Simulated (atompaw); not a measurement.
# Plane-wave convergence, PAW (atompaw) potential for gold (Au)

atompaw 4.2.0.5 input, output lines left out:

```
Au 79
LDA-PW scalarrelativistic loggrid 2001 logderivrange -10 5 376
6 6 5 4 0 0
6 0 1
6 1 0
0 0 0
c
c
c
c
v
v
c
c
c
v
v
c
c
v
v
3
1.65 1.30 1.35 1.15
n
n
y
0.05
n
y
-2.6
n
custom rrkj vanderbiltortho besselshape
bessel
1.25
1.65
1.65
1.65
1.60
1.60
0.90
0.90
```

The pseudo-atom Hamiltonian at the reference potential is diagonalised in spherical Bessel functions j_l(qr) that vanish at 20 bohr, with q² up to the cutoff. All-electron valence levels (Ry): 5s -7.9950, 6s -0.4471, 5p -4.4144, 6p -0.0648, 5d -0.5230, 4f -5.9962.

Problem. How do the lowest levels (Ry) of each channel move with the cutoff, and are there ghosts?

Solution.

```tsv
cutoff (Ry)	s #1	s #2	s #3	p #1	p #2	d #1	f #1	f #2	Σ f·Δε (mRy)
8	-7.4450	-0.3107	0.0225	-3.4962	-0.0172	0.0545	0.1157	0.2466	98084.7
25	-7.9767	-0.4290	0.0146	-4.4071	-0.0517	-0.4551	0.1157	0.2465	86342.2
50	-7.9945	-0.4468	0.0135	-4.4142	-0.0646	-0.5226	-2.1274	0.1157	54168.9
100	-7.9949	-0.4471	0.0135	-4.4144	-0.0648	-0.5230	-5.6661	0.1157	4619.3
180	-7.9949	-0.4471	0.0135	-4.4144	-0.0648	-0.5231	-5.9922	0.1157	53.5
400	-7.9949	-0.4471	0.0135	-4.4144	-0.0648	-0.5231	-5.9960	0.1157	0.0
```

Result: no extra level below or beside the all-electron valence levels (s, p, d, f tested); 10 mRy is reached at 260 Ry and 1 mRy at over 300 Ry.

Run time: the atompaw run behind this took 13 s of wall time on one thread (processor not recorded).
